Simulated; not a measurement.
Fr78+, configuration [He] 2p5 3d2 (not the ground configuration). Method: Dirac Kohn-Sham, PBEsol, spin-unpolarised, spherical densities, finite nucleus; open shells are shared between the two j in proportion to 2j + 1; Fermi nuclear charge, rms radius 5.6951 fm; computed with a radial shooting solver on a logarithmic mesh with Libxc functionals.

Radial electron density D(r) = 4 pi r^2 rho(r):

| r (bohr) | D(r) (e/bohr) |
|---|---|
| 0.00134 | 21.03 |
| 0.001663 | 27.83 |
| 0.002048 | 35.98 |
| 0.002521 | 45.82 |
| 0.003129 | 57.76 |
| 0.003852 | 70.54 |
| 0.004743 | 83.84 |
| 0.005886 | 96.89 |
| 0.007247 | 107.1 |
| 0.008995 | 113.3 |
| 0.01107 | 113.8 |
| 0.01363 | 109.1 |
| 0.01692 | 100.6 |
| 0.02083 | 92.68 |
| 0.02565 | 88.48 |
| 0.03184 | 88.95 |
| 0.0392 | 90.61 |
| 0.04826 | 87.52 |
| 0.0599 | 75.32 |
| 0.07375 | 57.21 |
| 0.0908 | 39.32 |
| 0.1127 | 25.59 |
| 0.1387 | 16.33 |
| 0.1708 | 8.888 |
| 0.212 | 3.361 |
| 0.261 | 0.8221 |
| 0.3214 | 0.1109 |
| 0.3989 | 0.006323 |

D(r) has 2 maxima, at r = 0.0101, 0.0395 bohr, and minima at 0.0278 bohr, inside which lie 2.50 electrons.

The calculation behind this took 0.05 s on one thread (processor not recorded).
